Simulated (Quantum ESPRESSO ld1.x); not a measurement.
The curium ion Cm3+, configuration [Rn] 5f5 6d2 (not the ground configuration).

Method: scalar-relativistic Kohn-Sham, relativistic LDA (MacDonald-Vosko exchange, VWN5 correlation), spin-unpolarised, spherical densities, point nucleus; computed with ld1.x of Quantum ESPRESSO 7.5.

Energy parts (eV):
total: -847134.7
kinetic: 1013060.9
electron-nucleus: -2158733.8
Hartree: 309956.1
exchange-correlation: -11417.9

Orbitals (lengths in bohr, moments of r in powers of bohr; <r^-3> diverges for s and p1/2):
1s: occ. 2; eigenvalue (eV) -128015; <r^4> 1.576e-07; <r^2> 0.0002331; <1/r> 132.6
2s: occ. 2; eigenvalue (eV) -24380.7; <r^4> 0.00002113; <r^2> 0.003463; <1/r> 31.25
2p: occ. 6; eigenvalue (eV) -19960.2; <r^4> 0.00002011; <r^2> 0.003170; <1/r> 25.42; <r^-3> 56360
3s: occ. 2; eigenvalue (eV) -6274.92; <r^4> 0.0007424; <r^2> 0.02218; <1/r> 11.47
3p: occ. 6; eigenvalue (eV) -5059.66; <r^4> 0.0009146; <r^2> 0.02418; <1/r> 9.849; <r^-3> 13920
3d: occ. 10; eigenvalue (eV) -4077.79; <r^4> 0.0007072; <r^2> 0.02017; <1/r> 9.100; <r^-3> 1492
4s: occ. 2; eigenvalue (eV) -1667.85; <r^4> 0.01466; <r^2> 0.1013; <1/r> 5.024
4p: occ. 6; eigenvalue (eV) -1271.21; <r^4> 0.02079; <r^2> 0.1196; <1/r> 4.365; <r^-3> 3749
4d: occ. 10; eigenvalue (eV) -897.081; <r^4> 0.02566; <r^2> 0.1295; <1/r> 3.946; <r^-3> 369.6
4f: occ. 14; eigenvalue (eV) -507.551; <r^4> 0.02738; <r^2> 0.1250; <1/r> 3.612; <r^-3> 84.44
5s: occ. 2; eigenvalue (eV) -408.423; <r^4> 0.2468; <r^2> 0.4204; <1/r> 2.307
5p: occ. 6; eigenvalue (eV) -282.253; <r^4> 0.4092; <r^2> 0.5368; <1/r> 1.978; <r^-3> 944.1
5d: occ. 10; eigenvalue (eV) -156.054; <r^4> 0.7846; <r^2> 0.7249; <1/r> 1.663; <r^-3> 77.93
5f: occ. 5; eigenvalue (eV) -39.7348; <r^4> 4.194; <r^2> 1.500; <1/r> 1.166; <r^-3> 9.773
6s: occ. 2; eigenvalue (eV) -87.2837; <r^4> 5.244; <r^2> 1.925; <1/r> 1.011
6p: occ. 6; eigenvalue (eV) -55.2686; <r^4> 11.89; <r^2> 2.861; <1/r> 0.8118; <r^-3> 169.0
6d: occ. 2; eigenvalue (eV) -26.4460; <r^4> 50.35; <r^2> 5.730; <1/r> 0.5627; <r^-3> 8.551

The highest occupied level is 6d at -26.446 eV. The density falls to 0.001 e/bohr^3 at r = 3.79 bohr. Summed over all electrons, <r^2> = 55.67 bohr^2, which gives a Langevin (diamagnetic) susceptibility term of -44.1 x 10^-6 cm^3/mol.

Timing: the calculation behind this took 1.6 s on one thread (processor not recorded).
